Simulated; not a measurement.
Excited configurations of the uranium ion U29+: one electron is placed in a higher orbital outside [Kr] 4d10 4f14 5s2. The ground configuration is [Kr] 4d10 4f14 5s2 5p1. Calculated with a radial shooting solver on a logarithmic mesh with Libxc functionals: scalar-relativistic Kohn-Sham, r2SCAN, spin-polarised, spherical densities, finite nucleus; open shells are filled with parallel spins first (spin-orbit coupling, left out, can overturn this in heavy ions); meta-GGA in the generalised Kohn-Sham scheme; Fermi nuclear charge, rms radius 5.8571 fm. Excitation = E - E(ground); binding = E(ion) - E, where the ion is the core of charge +30; n* = 30/sqrt(2 binding) in atomic units. These energies are relativistic, and a one-electron ion of charge +30 with no core already has n* below n in this formula (scalar-relativistic equation, point nucleus: 6s 5.979, 6d 5.993, 6f 5.996, 7p 6.987, 7d 6.993).

\begin{tabular}{lrrrr}
outer orbital & excitation (eV) & binding (eV) & n* & <r> (bohr) \\ \hline
6s & 295.46 & 608.31 & 4.487 & 1.022 \\
6d & 418.53 & 485.24 & 5.023 & 1.182 \\
6f & 485.84 & 417.93 & 5.413 & 1.273 \\
7p & 530.46 & 373.31 & 5.727 & 1.622 \\
7d & 567.76 & 336.01 & 6.037 & 1.738 \\
\end{tabular}

The Delta-SCF ionisation energy is 903.77 eV (NIST Atomic Spectra Database: 970 eV, theoretical). Self-interaction in the functional shifts the binding energies and quantum defects, so they are the method's values and not measured ones. Open shells are spherical and high-spin; term and fine-structure splittings are not resolved. Spin-orbit splitting is averaged out at the scalar-relativistic level.

Time and hardware: 7 timed runs behind this took 0.28 to 0.32 s of wall time each (median 0.32 s), on one thread (processor not recorded).
